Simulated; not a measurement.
Results of a calculation; reference values are marked as such.
Be3+, configuration 1s1.

Code: a radial shooting solver on a logarithmic mesh with Libxc functionals. Model: Dirac Kohn-Sham, LDA (Slater exchange, Perdew-Wang correlation), spin-unpolarised, spherical densities, finite nucleus; Fermi nuclear charge, rms radius 2.519 fm.

Energy parts (eV):
| part | energy |
|---|---|
| total | -208.981 |
| kinetic | 207.798 |
| electron-nucleus | -425.387 |
| Hartree | 33.083 |
| exchange-correlation | -24.475 |

Orbitals (lengths in bohr, moments of r in powers of bohr):
orbital  occ.  eigenvalue (eV)     <r>
1s1/2       1        -183.6329  0.3864

The highest occupied level is 1s1/2 at -183.63 eV. The density falls to 0.001 e/bohr^3 at r = 1.28 bohr. Summed over all electrons, <r^2> = 0.2002 bohr^2, which gives a Langevin (diamagnetic) susceptibility term of -0.159 x 10^-6 cm^3/mol.

Time and hardware: the calculation behind this took 0.01 s on one thread (processor not recorded).
